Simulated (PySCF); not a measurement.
Constitutional and geometric isomers with formula H4OSi2. All species are isolated molecules in the gas phase. One relaxed conformer stands for each flexible species; it need not be the lowest. Strings in code marks are SMILES. The structure run for `O1[SiH2][SiH2]1` is not the normal closed ring: its Si–Si bond is strongly stretched and its SiH2 groups are inverted, which makes it diradical-like. It was run as a closed shell, so its gaps are less certain and don't describe the ordinary ring.

The S1–T1 gap (TDA) from two functionals at the same geometries (B3LYP-D3(BJ)/def2-TZVP), both in PySCF: PBE-D3(BJ)/def2-TZVP and B3LYP-D3(BJ)/def2-TZVP. B3LYP has the VWN-RPA correlation part, as in Gaussian. Excitations are Tamm–Dancoff values on a coarser integration grid. The basis has no diffuse functions, so Rydberg states are missing or too high.

```csv
species,B3LYP-D3(BJ)/def2-TZVP (eV)
`O[SiH]=[SiH2]` (H–O–Si–Si torsion 31°),2.33
`[SiH3][SiH]=O`,0.46
`O1[SiH2][SiH2]1`,3.87
```

**Question.** What does PBE-D3(BJ)/def2-TZVP give for each?

**Answer.** 
- `O[SiH]=[SiH2]` (H–O–Si–Si torsion 31°): 2.20
- `[SiH3][SiH]=O`: 0.47
- `O1[SiH2][SiH2]1`: 3.45
Over these rows, drawn at random from the members with no instability flagged (it was tested for open shells, ions and some series alone), PBE minus B3LYP-D3(BJ): mean -0.18 eV, from -0.42 eV to +0.01 eV.
